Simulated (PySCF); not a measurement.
Intended: CsI, singlet, at a GFN2-xTB geometry (such geometries of metal compounds can be far from the true shape) (core potentials on Cs, I), HF/def2-TZVP (PySCF).

Input for PySCF:
```python
from pyscf import gto, scf

mol = gto.Mole()
mol.atom = '''
    Cs   -0.000000   -0.000000   -1.639513
    I     0.000000    0.000000    1.701381
'''
mol.basis = 'def2-tzvp'
mol.ecp = {'Cs': 'def2-tzvp', 'I': 'def2-tzvp'}
mol.charge = 0
mol.spin = 1
mol.verbose = 4
mol.build()

mf = scf.RHF(mol)
mf.kernel()
```

It wrote (shortened):

```
Traceback (most recent call last):
  File "input.py", line 13, in <module>
  File "site-packages/pyscf/gto/mole.py", line 2604, in build
  File "site-packages/pyscf/gto/mole.py", line 2392, in nelec
RuntimeError: Electron number 34 and spin 1 are not consistent
Note mol.spin = 2S = Nalpha - Nbeta, not 2S+1
```

Problem. Find the mistake and give the fix.

Solution. spin was given the multiplicity 2S+1, but PySCF reads 2S. The program stops before any SCF cycle: `RuntimeError: Electron number 34 and spin 1 are not consistent`. Mend: spin=0.
```diff
 mol.charge = 0
-mol.spin = 1
+mol.spin = 0
 mol.build()
```
The mended run converges to -316.61445 Eh.
